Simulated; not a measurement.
Question: Neutral oganesson, [Rn] 5f14 6d10 7s2 7p6. Calculated with a radial shooting solver on a logarithmic mesh with Libxc functionals: non-relativistic Kohn-Sham, exchange-only LDA, spin-polarised, spherical densities, point nucleus. Every spin shell is full or empty, so the densities are truly spherical. Functionals are evaluated on that one density, not self-consistently. Rank these orbital-free kinetic functionals by their error against the exact value of the orbitals, and give that value: Thomas-Fermi, von Weizsacker, TF + vW, TF + vW/9, TF + vW/5, LC94, APBEK, revAPBEK, LKT, DePristo-Kress, Ernzerhof.

Answer: Exact: 46303.5 hartree. From best to worst, with 100 (|E| - |E exact|)/|E exact| (equal figures are ties): LC94 +0.03, APBEK +0.03, revAPBEK +0.15, DePristo-Kress -0.22, Ernzerhof -0.46, TF + vW/9 -0.63, TF + vW/5 +2.13, Thomas-Fermi -4.08, LKT +13.74, TF + vW +26.96, von Weizsacker -68.96.

The run behind this took 0.33 s of wall time on one thread (processor not recorded).
